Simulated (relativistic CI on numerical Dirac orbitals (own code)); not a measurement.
## Level scheme of No⁹⁰⁺

Calculated at this level of theory: Dirac-Coulomb-Breit CI, KLI orbitals optimised for each configuration, model QED (radiative potential, 1s self-energy scaled to tabulated hydrogen-like ionisation energies), unscaled Slater integrals (own radial code, finite nucleus).

Configuration list (outside the closed core [Ne]): 3s², 3s3p, 3p², 3s3d, 3d², 3p3d, 3p4s, 3s4s, 3d4s, 3s4p, 3s4d, 3s4f, 3s5s, 3s5p, 4s², 3s5d, 3s5f, 3s5g, 3s6s, 3s6p, 3s6d. Levels of other configurations are missing.

```tsv
No.	Configuration	Term	J	E (eV)	%	Landé g	Lifetime (s)	jj configuration (%)
1	3s²	¹S	0	0.00	99			closed (99)
2	3s3p	³P°	0	241.78	100			3s 3p1/2 (100)
3	3s3p	³P°	1	267.44	69	1.301	2.26e-11	3s 3p1/2 (100)
4	3p²	³P	0	570.71	67		3.75e-12	3p1/2^2 (99)
5	3s3p	³P°	2	2063.76	100	1.469	3.49e-11	3s 3p3/2 (100)
6	3s3p	¹P°	1	2120.06	68	1.131	1.54e-14	3s 3p3/2 (100)
7	3p²	¹D	2	2355.02	42	1.105	2.99e-13	3p1/2 3p3/2 (63)
8	3p²	³P	1	2368.57	98	1.460	2.23e-14	3p1/2 3p3/2 (98)
9	3s3d	³D	1	2384.12	98	0.489	2.51e-14	3s 3d3/2 (98)
10	3s3d	³D	2	2418.66	45	1.108	1.25e-14	3s 3d3/2 (63)
11	3p3d	³F°	2	2640.69	75	0.733	9.09e-12	3p1/2 3d3/2 (100)
12	3p3d	³D°	1	2699.39	51	0.805	2.08e-14	3p1/2 3d3/2 (100)
13	3s3d	³D	3	2745.65	100	1.305	6.74e-13	3s 3d5/2 (100)
14	3s3d	¹D	2	2771.11	64	1.036	3.92e-13	3s 3d5/2 (99)
15	3p3d	³P°	2	3035.10	48	1.264	6.28e-13	3p1/2 3d5/2 (100)
16	3p3d	³F°	3	3041.10	47	1.084	7.57e-13	3p1/2 3d5/2 (100)
17	3p²	³P	2	4200.21	66	1.302	1.05e-14	3p3/2^2 (100)
18	3p²	¹S	0	4230.63	67		1.06e-14	3p3/2^2 (100)
19	3p3d	³D°	2	4486.62	53	1.030	1.20e-14	3p3/2 3d3/2 (100)
20	3p3d	³F°	3	4500.58	52	1.047	1.26e-14	3p3/2 3d3/2 (100)
21	3p3d	³P°	1	4502.02	55	1.055	1.19e-14	3p3/2 3d3/2 (100)
22	3p3d	³P°	0	4502.26	100		1.18e-14	3p3/2 3d3/2 (100)
23	3d²	³F	2	4790.36	69	0.761	1.41e-14	3d3/2^2 (100)
24	3p3d	³F°	4	4831.42	100	1.223	2.19e-14	3p3/2 3d5/2 (100)
25	3d²	³P	0	4832.78	64		1.34e-14	3d3/2^2 (100)
26	3p3d	¹D°	2	4848.56	45	1.195	2.03e-14	3p3/2 3d5/2 (100)
27	3p3d	³D°	3	4874.28	68	1.201	2.05e-14	3p3/2 3d5/2 (100)
28	3p3d	¹P°	1	4894.20	62	1.061	1.94e-14	3p3/2 3d5/2 (100)
29	3d²	³F	3	5146.02	100	1.056	2.74e-14	3d3/2 3d5/2 (100)
30	3d²	³P	2	5163.39	50	1.144	2.63e-14	3d3/2 3d5/2 (100)
31	3d²	¹G	4	5167.28	77	1.030	2.86e-14	3d3/2 3d5/2 (100)
32	3d²	³P	1	5173.34	100	1.476	2.58e-14	3d3/2 3d5/2 (100)
33	3d²	³F	4	5514.34	77	1.167	3.64e-13	3d5/2^2 (100)
34	3d²	¹D	2	5531.06	48	1.179	3.16e-13	3d5/2^2 (100)
35	3d²	¹S	0	5572.15	63		2.42e-13	3d5/2^2 (100)
36	3s4s	³S	1	7257.93	100	1.970	2.69e-15	3s 4s (100)
37	3s4s	¹S	0	7283.72	100		2.76e-15	3s 4s (100)
38	3s4p	³P°	0	7381.74	100		9.35e-15	3s 4p1/2 (100)
39	3s4p	³P°	1	7383.50	67	1.303	3.12e-15	3s 4p1/2 (100)
40	3p4s	³P°	0	7541.60	100		3.51e-15	3p1/2 4s (100)
41	3p4s	³P°	1	7543.37	67	1.303	3.04e-15	3p1/2 4s (100)
42	3s4p	³P°	2	8120.78	100	1.478	1.66e-14	3s 4p3/2 (100)
43	3s4p	¹P°	1	8127.97	67	1.156	5.93e-15	3s 4p3/2 (100)
44	3s4d	³D	1	8237.43	100	0.490	2.43e-15	3s 4d3/2 (100)
45	3s4d	³D	2	8238.37	61	1.080	2.42e-15	3s 4d3/2 (100)
```

Energies count from the lowest computed level; ° marks odd parity; lifetimes are radiative, by E1, M1, E2, M2 decay to levels of this space only; some are left blank where a channel outside the calculation adds to the decay or the decay crosses a small, uncertain gap. Filled j subshells are mostly left out of the jj labels.

The mean weight of the leading LS term, summed over parents, in these 45 levels is 74 %, and that of the leading jj configuration (from the same eigenvectors) 98 %, so jj coupling describes them better and the LS labels are nominal.

At this charge energies of transitions that change n are usually good to better than 1 %, and those within a shell (Δn = 0) to a few per cent.

LS names give the leading component of a level, which can be under half, so a name can repeat, a term be missing and a line seem to break the LS rules.

The calculation behind this took 1.2 s of wall time on one thread (processor not recorded).
